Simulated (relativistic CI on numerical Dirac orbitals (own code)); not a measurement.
**Line list: Electric-dipole lines, Cf60+**

Computed by Dirac-Coulomb-Breit CI, separate exchange-only KLI orbitals for each configuration, model QED (radiative potential, 1s self-energy scaled to tabulated hydrogen-like ionisation energies), unscaled Slater integrals (own radial code, finite nucleus).

Configurations in the expansion (outside the closed core [Ar] 3d10): 4s2 4p6 4d2, 4s2 4p6 4d 4f, 4s2 4p5 4d3, 4s2 4p5 4d2 4f, 4s 4p6 4d3, 4s 4p6 4d2 4f, 4s2 4p6 4f 5s, 4s2 4p6 4d 5s, 4s2 4p6 4d 5p, 4s2 4p6 4f2, 4s2 4p5 4f3, 4s 4p6 4f3, 4s2 4p6 4f 5p, 4s2 4p5 4f2 5p, 4s 4p6 4f2 5p. Double excitations out of closed p, d and f shells are left out; levels of such configurations are missing from the list, as are those of other unlisted configurations, and high levels can miss mixing partners.

| λ vac (nm) | Lower | Upper | A (s⁻¹) | gf | Branching (%) |
| --- | --- | --- | --- | --- | --- |
| 1.7263 | 4s2 4p6 4d2 3F_2 [1] | 4s2 4p5 4d3 3D°_1 [174] | 1.75e+13 | 2.34e+00 | 69.8 |
| 1.7606 | 4s2 4p6 4d2 3P_0 [2] | 4s2 4p5 4d3 3D°_1 [174] | 7.52e+12 | 1.05e+00 | 30.0 |
| 1.7956 | 4s2 4p6 4d2 3F_2 [1] | 4s2 4p5 4d3 3F°_2 [148] | 1.08e+13 | 2.62e+00 | 99.9 |
| 2.9752 | 4s2 4p6 4d2 3F_2 [1] | 4s2 4p6 4d 4f 3G°_3 [46] | 6.18e+12 | 5.74e+00 | 99.9 |
| 3.0275 | 4s2 4p6 4d2 3F_3 [3] | 4s2 4p6 4d 4f 3F°_3 [83] | 2.61e+12 | 2.51e+00 | 52.0 |
| 3.0331 | 4s2 4p6 4d2 3F_3 [3] | 4s2 4p6 4d 4f 3G°_4 [82] | 2.82e+12 | 3.50e+00 | 55.7 |
| 3.0385 | 4s2 4p6 4d2 3P_0 [2] | 4s2 4p6 4d 4f 3D°_1 [52] | 4.18e+12 | 1.74e+00 | 85.4 |
| 3.0475 | 4s2 4p6 4d2 3P_2 [4] | 4s2 4p6 4d 4f 3D°_2 [85] | 3.23e+12 | 2.25e+00 | 66.5 |
| 3.0489 | 4s2 4p6 4d2 3P_1 [5] | 4s2 4p6 4d 4f 3P°_1 [87] | 3.52e+12 | 1.47e+00 | 76.0 |
| 3.0654 | 4s2 4p6 4d2 3P_1 [5] | 4s2 4p6 4d 4f 3D°_2 [85] | 1.32e+12 | 9.32e-01 | 27.2 |
| 3.0704 | 4s2 4p6 4d2 1G_4 [6] | 4s2 4p6 4d 4f 1H°_5 [84] | 1.43e+12 | 2.22e+00 | 98.4 |
| 3.0723 | 4s2 4p6 4d2 3P_2 [4] | 4s2 4p6 4d 4f 3F°_3 [83] | 2.33e+12 | 2.31e+00 | 46.5 |
| 3.0974 | 4s2 4p6 4d2 1G_4 [6] | 4s2 4p6 4d 4f 3G°_4 [82] | 2.25e+12 | 2.91e+00 | 44.3 |
| 3.1030 | 4s2 4p6 4d2 1G_4 [6] | 4s2 4p6 4d 4f 3G°_5 [81] | 2.29e+12 | 3.64e+00 | 97.7 |
| 3.1233 | 4s2 4p6 4d2 3F_2 [1] | 4s2 4p6 4d 4f 3F°_2 [37] | 3.39e+12 | 2.48e+00 | 99.9 |
| 3.1334 | 4s2 4p5 4d3 3F°_3 [13] | 4s2 4p5 4d2 4f 3F_4 [124] | 1.75e+12 | 2.31e+00 | 85.6 |
| 3.1383 | 4s2 4p5 4d3 5D°_1 [11] | 4s2 4p5 4d2 4f 5F_2 [121] | 2.19e+12 | 1.62e+00 | 88.3 |
| 3.1440 | 4s2 4p5 4d3 3F°_3 [13] | 4s2 4p5 4d2 4f 3F_3 [123] | 1.76e+12 | 1.83e+00 | 75.2 |
| 3.1503 | 4s2 4p5 4d3 3D°_2 [10] | 4s2 4p5 4d2 4f 3F_3 [117] | 2.02e+12 | 2.11e+00 | 89.8 |
| 3.1580 | 4s2 4p5 4d3 3F°_3 [13] | 4s2 4p5 4d2 4f 3G_4 [122] | 9.02e+11 | 1.21e+00 | 67.9 |
| 3.1613 | 4s2 4p5 4d3 3G°_5 [19] | 4s2 4p5 4d2 4f 3I_6 [197] | 1.78e+12 | 3.47e+00 | 83.2 |
| 3.1649 | 4s2 4p5 4d3 3G°_3 [21] | 4s2 4p5 4d2 4f 3H_4 [198] | 1.42e+12 | 1.92e+00 | 70.1 |
| 3.2759 | 4s2 4p6 4d2 3F_4 [7] | 4s2 4p5 4d3 3D°_3 [99] | 2.64e+12 | 2.97e+00 | 70.1 |
| 3.2832 | 4s2 4p6 4d2 3F_3 [3] | 4s2 4p5 4d3 3D°_2 [75] | 1.81e+12 | 1.46e+00 | 57.0 |
| 3.2912 | 4s2 4p6 4d2 1G_4 [6] | 4s2 4p5 4d3 1F°_3 [77] | 2.94e+12 | 3.35e+00 | 88.9 |
| 3.3165 | 4s2 4p6 4d2 1D_2 [8] | 4s2 4p5 4d3 3D°_1 [100] | 1.95e+12 | 9.66e-01 | 79.7 |
| 3.3192 | 4s2 4p6 4d2 3F_4 [7] | 4s2 4p5 4d3 3F°_4 [98] | 3.54e+12 | 5.26e+00 | 99.7 |
| 3.3196 | 4s2 4p6 4d2 1D_2 [8] | 4s2 4p5 4d3 3D°_3 [99] | 1.12e+12 | 1.29e+00 | 29.7 |
| 3.3224 | 4s2 4p6 4d2 3P_2 [4] | 4s2 4p5 4d3 3S°_1 [76] | 2.16e+12 | 1.07e+00 | 67.0 |
| 3.3261 | 4s2 4p6 4d2 3F_3 [3] | 4s2 4p5 4d3 3F°_4 [74] | 5.29e+11 | 7.89e-01 | 24.0 |
| 3.3359 | 4s2 4p6 4d2 3P_2 [4] | 4s2 4p5 4d3 3D°_2 [75] | 1.04e+12 | 8.65e-01 | 32.7 |
| 3.3398 | 4s2 4p6 4d2 1S_0 [9] | 4s2 4p5 4d3 1P°_1 [101] | 2.38e+12 | 1.20e+00 | 56.9 |
| 3.3470 | 4s2 4p6 4d2 3F_3 [3] | 4s2 4p5 4d3 3D°_2 [73] | 8.51e+11 | 7.14e-01 | 37.9 |
| 3.3517 | 4s2 4p6 4d2 3F_2 [1] | 4s2 4p5 4d3 3D°_1 [35] | 2.39e+12 | 1.21e+00 | 98.6 |
| 3.3691 | 4s2 4p6 4d2 3F_3 [3] | 4s2 4p5 4d3 1F°_3 [71] | 5.70e+11 | 6.79e-01 | 51.2 |
| 3.4002 | 4s2 4p6 4d2 1D_2 [8] | 4s2 4p5 4d3 3P°_2 [97] | 2.57e+12 | 2.23e+00 | 99.9 |
| 3.4021 | 4s2 4p6 4d2 3F_3 [3] | 4s2 4p5 4d3 3F°_3 [68] | 9.25e+11 | 1.12e+00 | 80.9 |
| 3.4023 | 4s2 4p6 4d2 1D_2 [8] | 4s2 4p5 4d3 3D°_3 [96] | 1.32e+12 | 1.60e+00 | 70.7 |
| 3.4036 | 4s2 4p6 4d2 1G_4 [6] | 4s2 4p5 4d3 3F°_4 [74] | 1.67e+12 | 2.61e+00 | 75.9 |
| 3.4242 | 4s2 4p6 4d2 3P_1 [5] | 4s2 4p5 4d3 3D°_2 [73] | 1.33e+12 | 1.17e+00 | 59.2 |
| 3.4619 | 4s2 4p6 4d2 3F_2 [1] | 4s2 4p5 4d3 3F°_2 [32] | 5.47e+11 | 4.91e-01 | 96.8 |
| 3.4917 | 4s2 4p6 4d2 3F_4 [7] | 4s2 4p6 4d 4f 3G°_5 [95] | 2.10e+12 | 4.23e+00 | 99.4 |
| 3.5088 | 4s2 4p6 4d2 1G_4 [6] | 4s2 4p5 4d3 1H°_5 [66] | 4.69e+11 | 9.52e-01 | 99.5 |
| 3.5306 | 4s2 4p6 4d2 3F_2 [1] | 4s2 4p5 4d3 3G°_3 [29] | 4.83e+11 | 6.32e-01 | 95.5 |
| 3.5374 | 4s2 4p6 4d2 3F_3 [3] | 4s2 4p5 4d3 3G°_4 [61] | 5.91e+11 | 9.98e-01 | 98.2 |

Terms are leading LS components. Brackets give the number of a level in order of energy, since labels repeat. The list gives strong lines, with weight on those to low levels, without lines whose two gauges differ by over a factor of 2.5, among the lowest 200 of 1718 levels, so that lines to higher ones, which can be the strongest, are missing. Levels whose partners in the same complex of configurations lie outside the list can be far off, and so can their lines. Rates are taken at the computed energies, electric ones in the length gauge.

At this charge energies of transitions that change n are usually good to better than 1 %, and those within a shell (Δn = 0) to a few per cent.

LS names give the leading component of a level, which can be under half, so a name can repeat, a term be missing and a line seem to break the LS rules.

The calculation behind this needed 1.2 s on one thread of Intel Xeon 6975P-C (Granite Rapids). The host was shared with other jobs.
